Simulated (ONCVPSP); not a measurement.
**osmium (Os): ONCV pseudisation with LDA (Perdew-Zunger), scalar-relativistic reference atom.**

```
Element                 : Os (Z = 76)
Generator               : ONCVPSP 4.0.1
Type                    : optimised norm-conserving Vanderbilt (ONCV)
Functional              : LDA (Perdew-Zunger)
Relativity              : scalar-relativistic
Frozen core             : [Xe]
Valence charge          : 22
Reference configuration : 4f14 5d6 6s2
Partial waves           : 6s: rc 1.95 bohr, ncon 3, nbas 7, qcut 2.6 1/bohr, 2 projectors, debl 0.4 Ha; p scattering state at 0.13 Ha: rc 1.80 bohr, ncon 5, nbas 8, qcut 4.6 1/bohr, 3 projectors, debl 1.2 Ha; 5d: rc 1.75 bohr, ncon 5, nbas 9, qcut 5 1/bohr, 2 projectors, debl 3.4 Ha; 4f: rc 0.55 bohr, ncon 4, nbas 8, qcut 26.9 1/bohr, local
Local potential         : the f channel
Core correction         : Teter function, fcfact 4.5, rcfact 1.55
```

All-electron outer shells of the reference configuration (LDA (Perdew-Zunger), scalar-relativistic, ld1.x):

```csv
shell,level (eV),outermost node (bohr),outermost maximum (bohr)
4f,-52.30,–,0.40
5p,-51.05,0.55,1.03
5d,-6.46,0.60,1.36
6s,-6.39,1.20,2.48
```

Is a potential produced?

No. ONCVPSP 4.0.1 stopped with "optimize: ERROR ps0norm > uunorm, code will stop": the continuity conditions at rc already need more norm inside rc than the all-electron wave has, so norm conservation cannot be met. It happened in the p channel.

Time and hardware: the ONCVPSP run behind this lasted 0.74 s of wall time on one thread (processor not recorded).
